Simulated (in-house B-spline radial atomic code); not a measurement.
The radon ion Rn⁸⁺: [Xe] (4f5/2)5 (4f7/2)8 5d10 (9f7/2)1 (an excited or competing configuration)

Computed with an all-electron radial atomic-structure program (B-spline basis): Dirac-Hartree-Fock, average of the jj configuration, Fermi nucleus of rms radius 5.6915 fm.

Z_r = [3n² - l(l+1)]/(2<r>); Z_e = n√(-2ε); the last column is Slater's effective charge. Values are occupation-weighted means over j. An effective charge above Z reflects the relativistic contraction of the inner shells.

```json
{"shell": "1s", "electrons": "2", "ε (eV)": "-99224", "<r> (bohr)": "0.01504", "Z_r": "99.71", "Z_e": "85.40", "Slater": "85.70"}
{"shell": "2s", "electrons": "2", "ε (eV)": "-18344", "<r> (bohr)": "0.0625", "Z_r": "96.00", "Z_e": "73.44", "Slater": "81.85"}
{"shell": "2p", "electrons": "6", "ε (eV)": "-15788", "<r> (bohr)": "0.05736", "Z_r": "87.17", "Z_e": "68.13", "Slater": "81.85"}
{"shell": "3s", "electrons": "2", "ε (eV)": "-4686.3", "<r> (bohr)": "0.1623", "Z_r": "83.17", "Z_e": "55.68", "Slater": "74.75"}
{"shell": "3p", "electrons": "6", "ε (eV)": "-3941.3", "<r> (bohr)": "0.1645", "Z_r": "75.98", "Z_e": "51.06", "Slater": "74.75"}
{"shell": "3d", "electrons": "10", "ε (eV)": "-3131.1", "<r> (bohr)": "0.1507", "Z_r": "69.70", "Z_e": "45.51", "Slater": "64.85"}
{"shell": "4s", "electrons": "2", "ε (eV)": "-1265.4", "<r> (bohr)": "0.3553", "Z_r": "67.55", "Z_e": "38.58", "Slater": "58.25"}
{"shell": "4p", "electrons": "6", "ε (eV)": "-1013.3", "<r> (bohr)": "0.3773", "Z_r": "60.95", "Z_e": "34.52", "Slater": "58.25"}
{"shell": "4d", "electrons": "10", "ε (eV)": "-707.31", "<r> (bohr)": "0.3951", "Z_r": "53.16", "Z_e": "28.84", "Slater": "46.85"}
{"shell": "4f", "electrons": "13", "ε (eV)": "-386.1", "<r> (bohr)": "0.4007", "Z_r": "44.93", "Z_e": "21.31", "Slater": "35.80"}
{"shell": "5s", "electrons": "2", "ε (eV)": "-355.72", "<r> (bohr)": "0.7652", "Z_r": "49.01", "Z_e": "25.57", "Slater": "29.20"}
{"shell": "5p", "electrons": "6", "ε (eV)": "-276.98", "<r> (bohr)": "0.8488", "Z_r": "43.00", "Z_e": "22.56", "Slater": "29.20"}
{"shell": "5d", "electrons": "10", "ε (eV)": "-177.49", "<r> (bohr)": "1.004", "Z_r": "34.38", "Z_e": "18.06", "Slater": "15.85"}
{"shell": "9f", "electrons": "1", "ε (eV)": "-18.377", "<r> (bohr)": "9.359", "Z_r": "12.34", "Z_e": "10.46", "Slater": "9.00"}
```

The least bound orbital is 9f7/2 at -18.38 eV, and it is also the most diffuse (<r> = 9.359 bohr). The part-filled 4f shell lies below the filled 5d shell in orbital energy.

For the 1s electron the small component carries 10.9 % of the norm, the zero-frequency Breit interaction raises the level by 404.2 eV, self-energy by 267.8 eV, and vacuum polarisation lowers it by 60.72 eV.

Time and hardware: the run behind this needed 1.7 s on one thread (processor not recorded).
